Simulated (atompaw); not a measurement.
Pseudopotential generation for Fe: PAW (atompaw), PBE, non-relativistic.

- Element: Fe (Z = 26)
- Generator: atompaw 4.2.0.5
- Type: PAW
- Functional: PBE
- Relativity: non-relativistic
- Frozen core: [Ne]
- Valence charge: 16
- Reference configuration: 3s2 3p6 3d6.5 4s1.5 4p0
- Partial waves: 3s (bound); 4s (bound); 3p (bound); 4p (bound, empty); 3d (bound); 3d channel at 2.95 Ry
- Local potential: bessel scheme, radius 1.25 bohr
- Core correction: smooth core density matched at 1.45 bohr
- Augmentation charge: besselshape compensation charge, radius 1.75 bohr; PAW radius 1.75 bohr; waves and projectors: bloechl

All-electron outer shells of the reference configuration (PBE, non-relativistic, ld1.x):

```json
{"shell": "2p", "level (eV)": "-692.93", "outermost node (bohr)": "–", "outermost maximum (bohr)": "0.18"}
{"shell": "3s", "level (eV)": "-89.40", "outermost node (bohr)": "0.33", "outermost maximum (bohr)": "0.71"}
{"shell": "3p", "level (eV)": "-57.16", "outermost node (bohr)": "0.30", "outermost maximum (bohr)": "0.72"}
{"shell": "3d", "level (eV)": "-5.67", "outermost node (bohr)": "–", "outermost maximum (bohr)": "0.72"}
{"shell": "4s", "level (eV)": "-4.64", "outermost node (bohr)": "1.02", "outermost maximum (bohr)": "2.50"}
{"shell": "4p", "level (eV)": "-1.09", "outermost node (bohr)": "1.12", "outermost maximum (bohr)": "3.55"}
```

Task: Does this generation succeed?

Result: No. atompaw 4.2.0.5 stopped with "atompaw: terminating projector 1000": the iteration for the Blöchl projector did not settle.

Run time: the atompaw run behind this lasted 0.47 s of wall time on one thread (processor not recorded).
